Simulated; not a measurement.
Th LXXVII, 14 electrons, occupied as [Ne] 3s1.5 3p2.5 (fractional occupations, a model configuration). Calculated with a radial shooting solver on a logarithmic mesh with Libxc functionals: non-relativistic Kohn-Sham, PBE, spin-polarised, spherical densities, point nucleus; open shells are filled with parallel spins first (spin-orbit coupling, left out, can overturn this in heavy ions); relativity is left out, which matters for an element this heavy.

Normalised radial functions P(r) = r R(r), r in bohr:

r,2p up,3s up
0.00165,0.0366,0.4268
0.002048,0.0554,0.5101
0.002541,0.0835,0.6039
0.003154,0.1251,0.7060
0.003914,0.1863,0.8124
0.004858,0.2751,0.9154
0.006029,0.4021,1.0030
0.007483,0.5804,1.0577
0.009287,0.8250,1.0557
0.01162,1.1642,0.9629
0.01442,1.5840,0.7547
0.0179,2.0928,0.4066
0.02221,2.6666,-0.0825
0.02757,3.2493,-0.6723
0.03421,3.7474,-1.2609
0.04246,4.0385,-1.6782
0.0527,4.0029,-1.7130
0.06541,3.5792,-1.1931
0.08183,2.7859,-0.0619
0.1016,1.8639,1.3228
0.126,1.0267,2.4780
0.1564,0.4443,2.8989
0.1942,0.1425,2.4527
0.241,0.0315,1.5176
0.2991,0.0044,0.6655
0.3712,0.0003,0.1948
0.4606,0.0000,0.0351

2p up: eigenvalue -22665 eV, 0 radial nodes, <r> = 0.0586 bohr, 90 % of the charge inside 0.0941 bohr. 3s up: eigenvalue -9722.5 eV, 2 radial nodes at r = 0.0215, 0.0827 bohr, <r> = 0.162 bohr, 90 % of the charge inside 0.233 bohr.

Time and hardware: the run behind this took 0.08 s of wall time on one thread (processor not recorded).
